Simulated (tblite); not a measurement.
Species: C₆H₉O (doublet state).
Structure used (GFN2-xTB), in Å, numbered top down from 1:
```xyz
16
C6H9O angstrom
C      3.657    0.375   -0.459
C      2.437   -0.058   -0.519
C      1.242    0.655    0.069
O      1.314    1.697    0.662
C     -0.049   -0.092   -0.177
C     -1.254    0.615    0.437
C     -2.542   -0.156    0.179
H      4.143    1.230   -0.047
H      2.185   -0.989   -1.011
H      0.055   -1.099    0.238
H     -0.177   -0.197   -1.258
H     -1.330    1.619    0.017
H     -1.092    0.722    1.511
H     -3.387    0.362    0.626
H     -2.486   -1.154    0.609
H     -2.725   -0.252   -0.889
```

Structure optimised with GFN2-xTB, isolated species. This method treats the open shell by occupation alone, without spin polarisation.

Take the most abundant isotopes and a rigid rotor. The values belong to one conformer with, in the numbering `[H]/[C:1]=[CH:2]\[C:3](=[O:4])[CH2:5][CH2:6][CH3:7]`, C1–C2–C3–O4 -1°, C2–C3–C5–C6 179°, C3–C5–C6–C7 180°.

(1) Give the principal moments of inertia and the rotational constants in MHz.

(2) What kind of rotor is it?

(3) Is it planar, by Δ = Ic − Ia − Ib?

## Answers

(1) Ia = 62.19, Ib = 401.59, Ic = 454.38 u·Å²; 505379 MHz·u·Å²/I gives A = 8127, B = 1258, C = 1112 MHz.

(2) A near-prolate asymmetric top; Ray's κ = -0.958.

(3) Not planar: Δ = Ic − Ia − Ib = -9.39 u·Å². For a rigid frame Δ = −2 Σ m c², so Σ m c² = 4.70 u·Å² lies off the ab plane, practically all of it from hydrogen. The atom farthest from that plane is 0.90 Å away.

For this open shell read J as N, the rotation without spin; fine and hyperfine splittings come on top. Its GFN2-xTB frequencies are all real (lowest 34 cm⁻¹). These are rigid-rotor constants of the computed structure; measured ground-state constants (B0) also hold zero-point vibration.

Wall times with 16 atoms in the input: GFN2-xTB geometry optimisation, 0.19 s; GFN2-xTB harmonic vibrations run, 0.33 s. They ran on one thread of Arm Neoverse V2. Each time covers all that its run computed. The hosts were shared, so the times are rough.
